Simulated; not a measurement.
`[ZnH][SiH]1N[SiH2]1` + `O=CCCl` → `O=C[SiH]1N[SiH2]1` + `Cl[CH2][ZnH]`  (formal exchange of groups at the Si–Zn bond)

Program: an electronic-structure code. Geometries: PBE0-D4/def2-TZVP. ΔE: electronic, gas phase. CCSD(T)/CBS is the MP2 limit (def2-TZVPP, def2-QZVPP) plus CCSD(T) − MP2 in def2-TZVPP, frozen cores. Functionals use def2-TZVPP. Scalar relativity is left out up to krypton. One conformer a species, not always the lowest.

(1) Is it downhill or uphill in electronic energy at CCSD(T)/CBS, and by how much? (An estimate is asked.)

(2) What do these levels give: PBE-D4, PBE0-D4, ωB97M-V, PBE0, SCS-MP2/def2-TZVPP, HF/def2-QZVPP? (An estimate is asked.)

Largest T1 diagnostic among the species: 0.015.

Answers

(1) The program gave: Uphill: ΔE = +39.4 kJ/mol.

(2) The program gave: PBE-D4 43.7, PBE0-D4 49.0, ωB97M-V 40.1, PBE0 49.1, SCS-MP2/def2-TZVPP 37.2, HF/def2-QZVPP 48.6 kJ/mol.

From PBE to PBE0 (25 % exact exchange), in def2-TZVPP and without D4, ΔE moves by +5.3 kJ/mol. In def2-TZVPP, CCSD(T) changes the Hartree–Fock value by −9.5 kJ/mol (the triples alone add −1.3 kJ/mol) and MP2 changes it by −12.4 kJ/mol.

Wall times of runs on species here (6 to 10 atoms): PBE-D4/def2-TZVPP single point (4 runs), 1.8 to 2.7 s each; CCSD(T)/def2-TZVPP single point (2 runs), 32 s to 2.1 min each. They ran on 2 to 4 threads of Arm Neoverse V1 or Arm Neoverse V2. The hosts were shared, so the times are rough. The program was a development build.
